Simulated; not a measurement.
The numbers below are computed, except where a source is named.
Mean orbital radii <r> (bohr) of the californium ion Cf+, [Rn] 5f10 7s1, at several levels of relativity; Dirac values are averaged over j with weights 2j + 1. Spin-unpolarised spherical Kohn-Sham, PBEsol, point nucleus unless stated (finite: rms radius 5.8435 fm), a radial shooting solver on a logarithmic mesh with Libxc functionals. A level marked "c x" has the speed of light scaled by that factor and shares open shells by 2j + 1; other Dirac levels either fill j = l - 1/2 first or share by 2j + 1.

| shell | non-rel. | scalar-rel., finite nucleus | Dirac, 2j+1 shares, finite nucleus | Dirac, c x 0.85 | change of magnitude, last against first (%) |
|---|---|---|---|---|---|
| 3d | 0.1305 | 0.1278 | 0.1278 | 0.1271 | -2.66 |
| 4s | 0.3367 | 0.2890 | 0.2888 | 0.2641 | -21.58 |
| 4p | 0.3350 | 0.3141 | 0.3113 | 0.3007 | -10.24 |
| 4d | 0.3288 | 0.3247 | 0.3249 | 0.3243 | -1.36 |
| 4f | 0.3110 | 0.3156 | 0.3162 | 0.3194 | +2.69 |
| 5s | 0.6830 | 0.5893 | 0.5901 | 0.5427 | -20.55 |
| 5p | 0.7082 | 0.6670 | 0.6627 | 0.6428 | -9.23 |
| 5d | 0.7760 | 0.7732 | 0.7749 | 0.7775 | +0.18 |
| 6s | 1.561 | 1.303 | 1.306 | 1.179 | -24.49 |
| 6p | 1.767 | 1.654 | 1.643 | 1.585 | -10.30 |
| 5f | 1.085 | 1.193 | 1.201 | 1.279 | +17.83 |
| 7s | 4.228 | 3.566 | 3.568 | 3.177 | -24.86 |

Time and hardware: 4 timed runs behind this took 0.2 to 0.31 s of wall time each, on one thread (processor not recorded).
